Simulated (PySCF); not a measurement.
C3H9N, charge +1, doublet, geometry from GFN2-xTB (a state made from the parent by changing its charge; the spin is typed, not shown lowest).

The PySCF input:
```python
from pyscf import gto, scf, dft

mol = gto.M(
    atom='''
C    -0.58697625    1.20935650    0.59090442
C    -0.00874044    0.08802893   -0.26351798
C     1.43871210   -0.29305842    0.02182977
N    -0.85591561   -1.00397376   -0.39613980
H     0.04467706    2.09162211    0.54772703
H    -0.64164982    0.87441774    1.62797986
H    -1.59209792    1.48714983    0.27947297
H     0.06108549    0.56721119   -1.28005421
H     1.81315739   -1.03846393   -0.67716207
H     1.50386623   -0.71687113    1.02524213
H     2.08335084    0.57957615   -0.02499560
H    -0.49159697   -1.92416414   -0.60070036
H    -1.84735550   -0.91862355   -0.21982844
''',
    basis='sto-3g',
    charge=1,
    spin=1,
    verbose=4,
)

mf = dft.UKS(mol)
mf.xc = 'b3lyp5'
mf.grids.atom_grid = (99, 590)
mf.grids.prune = None
mf.kernel()
```

Problem. What does this run give for the HOMO energy, Mulliken (on the basis functions themselves) charges in atom order?

Solution. 
```yaml
HOMO energy: -13.59 eV
Mulliken (on the basis functions themselves) charges in atom order: C1 -0.23, C2 0.04, C3 -0.23, N4 -0.19, H5 0.14, H6 0.12, H7 0.12, H8 0.20, H9 0.12, H10 0.12, H11 0.14, H12 0.33, H13 0.33
```

These values belong to the state on which the SCF converged, which isn't shown to be the lowest.
